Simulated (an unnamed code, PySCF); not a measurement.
Sn(H)(F)2(OMe) (CH4F2OSn), SMILES C[O][SnH]([F])[F]. Atoms are numbered in the order given.

```xyz
9

Sn     0.3447     0.1548     0.3375
F      0.5438     1.6942    -0.8196
F      0.8264    -1.3158    -0.8261
O     -1.5647    -0.0257     0.7603
C     -2.5350    -0.1153    -0.2724
H      1.3388     0.2461     1.7096
H     -2.3784    -0.9985    -0.9179
H     -3.5228    -0.2112     0.2065
H     -2.5489     0.7855    -0.9124
```
Charge 0, spin multiplicity 1.

Geometry optimised at B3LYP-D3(BJ)/def2-SVP. The def2 effective core potentials stand for the cores of Sn; spin–orbit coupling is left out. One conformer was computed; it need not be the lowest.

Two levels are set side by side: PBE-D3(BJ)/def2-SVP (unnamed code) and B3LYP-D3(BJ)/def2-SVP (unnamed code). Each level has its own optimised geometry; the coordinates shown are those of the second. Frequencies come from the Hessian of PySCF at each geometry. Differences are taken from unrounded values.

```
quantity                            B3LYP-D3(BJ)
----------------------------------  ------------
mean bond length (Å)                       1.533
bond Sn1–F2 (Å)                            1.936
bond Sn1–F3 (Å)                            1.936
bond Sn1–O4 (Å)                            1.964
bond O4–C5 (Å)                             1.420
bond Sn1–H6 (Å)                            1.697
bond C5–H7 (Å)                             1.105
bond C5–H8 (Å)                             1.102
bond C5–H9 (Å)                             1.105
highest harmonic wavenumber (cm⁻¹)          3099
mean harmonic wavenumber (cm⁻¹)             1087
zero-point energy (kcal/mol)               32.62
```

### Question
What does PBE-D3(BJ) give, and how far is it from B3LYP-D3(BJ)? (The exact figures need the calculation; the answer reports its results.)

### Answer

```
quantity                            PBE-D3(BJ)  PBE-D3(BJ) minus B3LYP-D3(BJ)
----------------------------------  ----------  -----------------------------
mean bond length (Å)                     1.545                          0.012
bond Sn1–F2 (Å)                          1.951                          0.015
bond Sn1–F3 (Å)                          1.951                          0.015
bond Sn1–O4 (Å)                          1.985                          0.021
bond O4–C5 (Å)                           1.425                          0.005
bond Sn1–H6 (Å)                          1.712                          0.015
bond C5–H7 (Å)                           1.114                          0.009
bond C5–H8 (Å)                           1.110                          0.008
bond C5–H9 (Å)                           1.114                          0.009
highest harmonic wavenumber (cm⁻¹)        3035                            -65
mean harmonic wavenumber (cm⁻¹)           1052                            -34
zero-point energy (kcal/mol)             31.60                          -1.03
```

GGA bonds tend to be longer and softer than those of functionals with exact exchange. Differences between two approximate levels are no errors against the true value.
